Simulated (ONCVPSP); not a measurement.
Plane-wave convergence, ONCV potential for erbium

| Property | Result |
| --- | --- |
| Element | erbium |
| Generator | ONCVPSP 4.0.1 |
| Type | optimised norm-conserving Vanderbilt (ONCV) |
| Functional | LDA (Perdew-Wang 92) |
| Relativity | fully relativistic |
| Frozen core | [Kr] 4d10 |
| Valence charge | 22 |
| Reference configuration | 4f12 5s2 5p6 6s1.5 (charge +0.5) |
| Partial waves | 5s+6s: rc 2.45 bohr, ncon 4, nbas 9, qcut 4.3 1/bohr, 3 projectors, debl 2.4 Ha; 5p: rc 2.20 bohr, ncon 3, nbas 7, qcut 5.7 1/bohr, 1 projector; d scattering state at 0.26 Ha: rc 2.70 bohr, ncon 4, nbas 8, qcut 3.4 1/bohr, 1 projector; 4f: rc 1.05 bohr, ncon 4, nbas 9, qcut 19.8 1/bohr, 2 projectors, debl 0.8 Ha |
| Local potential | polynomial inside 0.65 bohr (lpopt 5, dvloc0 6 Ha) |
| Core correction | polynomial model core, fcfact 0.55 |

Open shells are filled in proportion to 2j + 1.

In the d channel the program set the typed energies aside and used 0.050 Ha (j = l + 1/2; the other j can differ).

Question: For each optimised wave give the share of its norm inside rc, the residual kinetic energy above qcut (Ha) and the cutoffs (Ha) for errors of 10, 1, 0.1 and 0.01 mHa per electron.

Answer:

```
               wave  norm inside rc  residual KE  10 mHa  1 mHa  0.1 mHa     0.01 mHa
                 5s           0.988      3.0e-06     3.6    4.8      5.7          7.3
                 6s           0.135      3.2e-05     2.6    3.9      7.7         20.7
      s projector 3           0.142      7.1e-04     6.0    9.0     21.2         56.3
           5p j=3/2           0.883      4.2e-07     6.0    7.9      9.3         10.9
           5p j=1/2           0.923      8.2e-08     7.2    9.5     11.4         13.0
d projector 1 j=5/2           0.144      1.5e-03     4.2    6.3     27.1         33.1
d projector 1 j=3/2           0.532      4.1e-03     5.0   11.7     30.0         35.4
           4f j=7/2           0.762      4.3e-05   115.5  132.3    148.9  not reached
f projector 2 j=7/2           0.032      2.3e-09    91.4  114.9    133.9        149.5
           4f j=5/2           0.776      2.2e-05   126.2  146.2    163.1  not reached
f projector 2 j=5/2           0.030      3.6e-09    96.6  121.8    142.6        159.4
```

The occupied waves need 146 Ha and 163 Ha for 1 and 0.1 mHa. Note: ghosts flagged at negative energy: s at -393.2 eV, p3/2 at -256.6 eV, p1/2 at -225.4 eV (a further GHOST(-) flag falls on a real empty level of the atom); GHOST(+) flagged for d3/2 at 5.3 eV, s at 181.7 eV. A true bound ghost makes a file unfit for plane-wave use. Tests left out (the all-electron energies of this program are off by 10 to 40 meV for near-neutral 4f atoms).

Cost: the ONCVPSP run behind this took 15 s of wall time on one thread (processor not recorded).
